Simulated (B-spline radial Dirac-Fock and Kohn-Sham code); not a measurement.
Level of theory: a relativistic independent-particle model: LDA orbitals of the hole state, radiative multipoles to third order, Auger rates from the Coulomb interaction with a continuum orbital, Dirac-Fock energies; a B-spline atomic structure program. Free neutral atoms.

Task: Order these holes by natural width, smallest first.
A. In K (1s)
B. Rg M5 (3d5/2)
C. Zr M4 (3d3/2)
D. Nd M5 (3d5/2)
E. Yb L2 (2p1/2)

Result: C (0.0863 eV), D (0.845 eV), E (4.40 eV), B (6.18 eV), A (7.70 eV).

Values without a named source are computed, but for edge energies of neutral atoms, which are taken from tables.
